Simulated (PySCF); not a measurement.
Mapped SMILES: `[CH2:1]=[C:2]([CH2:3][Cl:4])[O:5][C:6](=[O:7])[CH2:8][CH3:9]`. Each H is labelled by its parent atom. Ha(C1) is cis to C3; Hb(C1) is trans to C3.

Geometry: PBE0-D3(BJ)/def2-SVP; GIAO shifts from PySCF 2.14.0 with density-fitted response routines, gas phase, non-relativistic, averaged over equivalent atoms.

At wB97X-D/pcSseg-1 (205 basis functions, 41 s wall time on 1 thread of an Arm Neoverse V1, shared host):
```json
{"atoms": "C6", "δ (ppm)": "177.8"}
{"atoms": "C2", "δ (ppm)": "158.5"}
{"atoms": "C1", "δ (ppm)": "109.9"}
{"atoms": "C3", "δ (ppm)": "51.6"}
{"atoms": "C8", "δ (ppm)": "30.2"}
{"atoms": "C9", "δ (ppm)": "9.6"}
{"atoms": "Cl4", "δ (ppm)": "104.2"}
{"atoms": "O7", "δ (ppm)": "450.5"}
{"atoms": "O5", "δ (ppm)": "238.9"}
{"atoms": "Hb(C1)", "δ (ppm)": "6.72"}
{"atoms": "Ha(C1)", "δ (ppm)": "5.07"}
{"atoms": "H(C3)", "δ (ppm)": "3.71"}
{"atoms": "H(C8)", "δ (ppm)": "2.33"}
{"atoms": "H(C9)", "δ (ppm)": "1.12"}
```

References, each an isolated molecule treated in the same way: 13C (σref 184.54) and 1H (σref 31.38) vs TMS; HCl for 35Cl (σref 939.37); 17O (σref 333.19) vs H2O.

Predict the values at PBE0/pcSseg-1 on the same geometry.

## Answers


```json
{"atoms": "C6", "δ at PBE0/pcSseg-1": "176.8", "change": "-1.0"}
{"atoms": "C2", "δ at PBE0/pcSseg-1": "157.8", "change": "-0.7"}
{"atoms": "C1", "δ at PBE0/pcSseg-1": "109.1", "change": "-0.8"}
{"atoms": "C3", "δ at PBE0/pcSseg-1": "52.1", "change": "+0.5"}
{"atoms": "C8", "δ at PBE0/pcSseg-1": "30.0", "change": "-0.2"}
{"atoms": "C9", "δ at PBE0/pcSseg-1": "9.3", "change": "-0.3"}
{"atoms": "Cl4", "δ at PBE0/pcSseg-1": "113.9", "change": "+9.7"}
{"atoms": "O7", "δ at PBE0/pcSseg-1": "454.0", "change": "+3.5"}
{"atoms": "O5", "δ at PBE0/pcSseg-1": "247.2", "change": "+8.3"}
{"atoms": "Hb(C1)", "δ at PBE0/pcSseg-1": "6.72", "change": "+0.00"}
{"atoms": "Ha(C1)", "δ at PBE0/pcSseg-1": "5.10", "change": "+0.03"}
{"atoms": "H(C3)", "δ at PBE0/pcSseg-1": "3.76", "change": "+0.05"}
{"atoms": "H(C8)", "δ at PBE0/pcSseg-1": "2.37", "change": "+0.04"}
{"atoms": "H(C9)", "δ at PBE0/pcSseg-1": "1.10", "change": "-0.02"}
```

Referencing at the same level of theory: TMS for 13C (184.41 ppm), 1H (31.27 ppm); HCl for 35Cl (943.27 ppm); 17O (334.56 ppm) against H2O.

The largest change is at Cl4 (chlorine bonded to C). Cost: 205 basis functions, 34 s wall time on 1 thread of an Arm Neoverse V1, shared host. The order of the carbon signals is the same at both levels.

Carbons that carry Cl, above all several Cl atoms, come out too deshielded, partly because spin–orbit coupling is missing. Unscaled 17O shifts of doubly bonded oxygen tend to come out too high, by tens of ppm or more. Experimental scales use liquid or dissolved standards, which lie at an offset from isolated H2O (liquid H2O: subtract about 36 ppm).
